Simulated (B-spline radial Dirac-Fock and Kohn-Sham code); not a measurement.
## How core holes in Fm⁷⁺ decay

System: the Fm⁷⁺ ion in the configuration [Rn] 5f7.

Input file task.json (cfg lists n, l and occupation; rrms is the nuclear radius in fm):

```json
{"items": [{
  "Z": 100,
  "q": 7,
  "cfg": [[1, 0, 2], [2, 0, 2], [2, 1, 6], [3, 0, 2], [3, 1, 6], [3, 2, 10], [4, 0, 2], [4, 1, 6], [4, 2, 10], [4, 3, 14], [5, 0, 2], [5, 1, 6], [5, 2, 10], [5, 3, 7], [6, 0, 2], [6, 1, 6]],
  "A": 257,
  "rrms": 5.8852,
  "do": ["binding", "quiet", "decay"],
  "holes": ["K", "L1", "L2", "L3", "M1", "M2", "M3", "M4", "M5", "N1", "N2", "N3", "N4", "N5", "N6", "N7"]
}]}
```

Command: `python xray_run.py task.json out`

The computed values come from a B-spline atomic structure program: one-electron (LDA, Dirac) transition rates at Dirac-Fock energies.

Partial widths are in eV. Coster-Kronig decay leaves a hole in the same principal shell; its rates are the weakest part of the model, often 1.5 to 2.5 times too large and more for N holes. Holes without an open Auger channel, or with an unreliable SCF state, are not listed.

| hole | radiative | Auger | Coster-Kronig | total | fluorescence yield | lifetime (fs) |
| --- | --- | --- | --- | --- | --- | --- |
| 1s | 127 | 2.42 | 0 | 129 | 0.981 | 0.00510 |
| 2s | 3.81 | 2.37 | 11.3 | 17.5 | 0.217 | 0.0376 |
| 2p1/2 | 6.43 | 3.17 | 2.68 | 12.3 | 0.524 | 0.0536 |
| 2p3/2 | 5.29 | 5.06 | 0 | 10.3 | 0.511 | 0.0636 |
| 3s | 0.198 | 1.86 | 17.6 | 19.7 | 0.0101 | 0.0334 |
| 3p1/2 | 0.206 | 1.96 | 13.7 | 15.9 | 0.0130 | 0.0414 |
| 3p3/2 | 0.233 | 2.94 | 8.85 | 12.0 | 0.0194 | 0.0548 |
| 3d3/2 | 0.314 | 4.02 | 0.171 | 4.51 | 0.0696 | 0.146 |
| 3d5/2 | 0.287 | 4.35 | 0 | 4.63 | 0.0619 | 0.142 |
| 4s | 0.0139 | 0.601 | 11.0 | 11.6 | 0.00120 | 0.0569 |
| 4p1/2 | 0.0162 | 0.649 | 8.07 | 8.73 | ? | ? |
| 4p3/2 | 0.0111 | 0.758 | 7.47 | 8.24 | 0.00135 | 0.0799 |
| 4d3/2 | 0.00732 | 0.881 | 4.50 | 5.39 | 0.00136 | 0.122 |
| 4d5/2 | 0.00560 | 0.997 | 4.89 | 5.90 | 0.000950 | 0.112 |
| 4f5/2 | 0.000275 | 0.523 | 0 | 0.524 | 0.000526 | 1.26 |
| 4f7/2 | 0.000244 | 0.653 | 0 | 0.653 | 0.000374 | 1.01 |

**Question.** What are the fluorescence yield and the lifetime of the 4p1/2 hole?

**Answer.** The yield is the radiative width over the total, 0.00185, and the lifetime is ħ/Γ = 0.0754 fs.
